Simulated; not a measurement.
AlEt2(iBu) (C₈H₁₉Al), relaxed as a singlet with RKS PBE-D4/def2-SVP, starting from the GFN2-xTB geometry. Force threshold 0.03 eV/Å.

Start:

Cartesian coordinates in Å:
```
Al -0.061 0.412 0.083
C -1.608 1.187 -0.947
C -1.899 2.640 -0.535
H -2.532 0.607 -0.799
H -1.425 1.158 -2.031
H -2.782 3.032 -1.041
H -2.068 2.708 0.539
H -1.055 3.284 -0.781
C 0.093 0.804 2.050
C 0.890 2.093 2.328
H 0.585 -0.016 2.594
H -0.895 0.909 2.522
H 0.965 2.294 3.397
H 1.899 2.013 1.926
H 0.413 2.951 1.856
C 1.422 -0.596 -0.824
C 1.046 -2.075 -1.001
C -0.173 -2.193 -1.907
C 0.742 -2.696 0.355
H 2.346 -0.544 -0.228
H 1.689 -0.188 -1.808
H 1.880 -2.623 -1.459
H -1.003 -1.640 -1.459
H -0.473 -3.232 -2.034
H 0.032 -1.769 -2.887
H -0.086 -2.148 0.819
H 1.605 -2.631 1.014
H 0.454 -3.741 0.259
```

```
         step  energy (eV)  largest force component (eV/Å)  SCF passes
            1  -15179.3892                           0.714          20
            2  -15179.5793                           0.375          19
            3  -15179.5959                           0.099          19
            4  -15179.5979                           0.053          20
            5  -15179.5995                           0.028          19
            6  -15179.6007                           0.088          18
            7  -15179.6016                           0.117          19
            8  -15179.6031                           0.095          19
            9  -15179.6045                           0.069          18
           10  -15179.6053                           0.084          18
           11  -15179.6060                           0.079          19
           12  -15179.6071                           0.062          18
           13  -15179.6077                           0.037          19
           14  -15179.6080                           0.058          18
           15  -15179.6084                           0.035          20
           16  -15179.6087                           0.021          20
           17  -15179.6090                           0.008          19
18 (rejected)  -15179.6073                           0.124          18
           19  -15179.6092                           0.006          19
```

Force components are those of the run's own axes.

End:

| atom | x (Å) | y (Å) | z (Å) |
| --- | --- | --- | --- |
| Al1 | 0.171 | 0.505 | 0.053 |
| C2 | -1.301 | 1.354 | -0.974 |
| C3 | -2.034 | 2.537 | -0.322 |
| H4 | -2.027 | 0.533 | -1.194 |
| H5 | -0.916 | 1.634 | -1.982 |
| H6 | -2.901 | 2.892 | -0.921 |
| H7 | -2.424 | 2.279 | 0.686 |
| H8 | -1.364 | 3.411 | -0.183 |
| C9 | 0.359 | 0.917 | 1.989 |
| C10 | 0.823 | 2.354 | 2.301 |
| H11 | 1.051 | 0.183 | 2.459 |
| H12 | -0.630 | 0.739 | 2.471 |
| H13 | 0.889 | 2.554 | 3.393 |
| H14 | 1.829 | 2.569 | 1.881 |
| H15 | 0.132 | 3.115 | 1.880 |
| C16 | 1.452 | -0.734 | -0.845 |
| C17 | 0.947 | -2.189 | -0.987 |
| C18 | -0.197 | -2.298 | -2.004 |
| C19 | 0.526 | -2.765 | 0.371 |
| H20 | 2.392 | -0.728 | -0.248 |
| H21 | 1.727 | -0.336 | -1.849 |
| H22 | 1.783 | -2.823 | -1.368 |
| H23 | -1.087 | -1.719 | -1.673 |
| H24 | -0.521 | -3.350 | -2.143 |
| H25 | 0.102 | -1.900 | -2.995 |
| H26 | -0.344 | -2.206 | 0.792 |
| H27 | 1.345 | -2.700 | 1.117 |
| H28 | 0.216 | -3.828 | 0.296 |

By distances, no bond broke or formed. The bond that changes most is Al1–C2, from 2.01 to 1.99 Å (atoms count from 1).

The force fell under the threshold at step 5, but the optimiser went on and released 0.010 eV more. No frequencies were taken in this run, so the end may be a saddle point.

Run time 39 s (2 threads of AMD EPYC 7R13 on a shared host and a share (18 GiB) of an NVIDIA H100 80GB HBM3), peak host memory 0.86 GiB.
